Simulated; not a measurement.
`[SeH][SiH2][SeH]` + `[CH3][AlH2]` → `[AlH2][CH2][SiH2][SeH]` + H₂Se  (formal exchange of groups at the Si–Se bond)

Calculated with an electronic-structure code (gas phase, PBE0-D4/def2-TZVP geometries, no zero-point term in ΔE). CBS: MP2 limit from def2 TZ/QZ plus the TZ coupled-cluster correction, frozen cores. This one scheme is used for every species. Functionals use def2-TZVPP. HSE06 is defined as in plane-wave codes. For Se outer-core shells are correlated without core-valence functions, which leaves a few kJ/mol of doubt a bond. Scalar relativity is left out up to krypton. One conformer a species, not always the lowest. Close contacts that the SMILES don't draw, and that count in the energies: Se···Al 2.70 Å in `[AlH2][CH2][SiH2][SeH]`.

| level | ΔE (kcal/mol) | difference from CCSD(T)/CBS |
| --- | --- | --- |
| PBE-D4 | 2.2 | -1.0 |
| BLYP-D4 | 4.7 | 1.5 |
| PBE0-D4 | 2.3 | -0.9 |
| HSE06-D4 | 2.4 | -0.8 |
| BHLYP-D4 | 4.6 | 1.4 |
| CAM-B3LYP-D4 | 4.1 | 0.9 |
| PBE-QIDH | 2.7 | -0.5 |
| HSE06 | 3.4 | 0.2 |
| BHLYP | 6.4 | 3.2 |
| CAM-B3LYP | 5.3 | 2.1 |
| MP2/def2-SVP | 2.9 | -0.3 |
| HF/def2-TZVPP | 8.8 | 5.6 |
| MP2/def2-TZVPP | 2.9 | -0.3 |
| SCS-MP2/def2-TZVPP | 3.7 | 0.5 |
| HF/CBS(def2) | 8.8 | 5.6 |
| CCSD/CBS(def2) | 4.1 | 0.9 |
| CCSD(T)/CBS | 3.2 | 0 |

Largest T1 diagnostic among the species: 0.010.

The D4 term adds −2.0 kcal/mol with B3LYP and −1.1 kcal/mol with PBE0; it sums over pairs of atoms, weighted by their polarisabilities, and B3LYP, whose exchange is more repulsive, gets the larger term. In def2-TZVPP, CCSD(T) changes the Hartree–Fock value by −6.4 kcal/mol (the triples alone add −0.9 kcal/mol) and MP2 changes it by −5.9 kcal/mol.

B3LYP here is the variant with VWN-RPA as its local correlation; programs differ in this.

CCSD(T)/CBS has its own doubt, a few kJ/mol and more with outer-core shells, so smaller differences from it don't rank the levels.

Wall-clock times of runs on species here (3 to 11 atoms): BLYP-D4/def2-TZVPP single point (4 runs), 0.5 to 2.4 s each; PBE0-D4/def2-TZVPP single point (4 runs), 0.56 to 3.1 s each; B3LYP-D4/def2-TZVPP single point (4 runs), 0.81 to 4.9 s each; PBE0-D4/def2-TZVP vibrational analysis (4 runs), 4.5 s to 3.2 min each. They ran on 2 to 4 threads of AMD EPYC 7R13 or Arm Neoverse V2 (where recorded). Some hosts were shared, and the program was a development build.
